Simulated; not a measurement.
# Ligand exchange: SiH2(OH)(SiH3) + H2O → SiH(OH)2(SiH3) + H2

Species: SiH2(OH)(SiH3) (disilanol), singlet; H2O (water) `O`, singlet; SiH(OH)2(SiH3), singlet; H2 (hydrogen), singlet. The partners trade H for OH: Si–H and H–OH bonds give way to Si–OH and H–H.

Shapes, held fixed at every level: PBE0-D4/def2-TZVP. Flexible molecules stand in one conformer, not always the lowest. Programs: an electronic-structure code. The zero-point and thermal change to 298 K, harmonic and unscaled (PBE0-D4/def2-TZVP), is -10.6 kJ/mol.

```
               level                   kind  ΔH(298 K) (kJ/mol)  less CCSD(T)/CBS estimate core time (sum over the molecules)
       HF/def2-TZVPP           Hartree–Fock               -92.9                       +6.2                                  –
r2SCAN-D4/def2-TZVPP               meta-GGA              -105.0                       -5.9                               15 s
 BHLYP-D4/def2-TZVPP          global hybrid              -102.0                       -2.9                               12 s
   B2PLYP/def2-TZVPP          double hybrid              -101.0                       -1.9                               20 s
      MP2/def2-TZVPP    perturbation theory              -105.4                       -6.3                                  –
    CCSD(T)/def2-SVP  coupled cluster or CI               -87.4                      +11.7                               10 s
  CCSD(T)/def2-TZVPP  coupled cluster or CI               -99.2                       -0.1                               56 s
CCSD(T)/CBS estimate  coupled cluster or CI               -99.1                        0.0                            2.5 min
```

The highest level, CCSD(T)/CBS estimate, gives ΔH(298 K) = -99.1 kJ/mol; the levels span -105.4 to -87.4. The column of differences is taken from that level and isn't an error. No measured value is set beside it here. The CBS estimate extrapolates MP2 from def2-TZVPP and def2-QZVPP and adds CCSD(T) − MP2 in the triple-zeta set, cores frozen; for H2 it overshoots the exact energy by about 1 mEh. Core time is wall time times threads, on shared x86 and Arm servers, and rough.

Time and hardware: 24 of the runs behind this (inputs of 2 to 10 atoms) needed 0.1 to 80 s of wall time each (median 1.4 s), on 2 threads of AMD EPYC 7R13 (where recorded), plus one NVIDIA H100 GPU for 3 of the runs. Of these: CCSD(T)/def2-SVP single point (4 runs), 0.1 to 3.7 s each on 2 threads; PBE0-D4/def2-TZVP vibrational analysis (4 runs), 0.15 to 80 s each on 2 threads, plus one NVIDIA H100 GPU for one of the runs. Launch command of the longest: `dft run in.yaml --threads 2 --pin off --events-out ev --progress --plain --max-ram 22528MiB --backend cpu`. This isn't a like-for-like benchmark. Some hosts and some GPUs were shared, so the times are rough. The program was a development build.
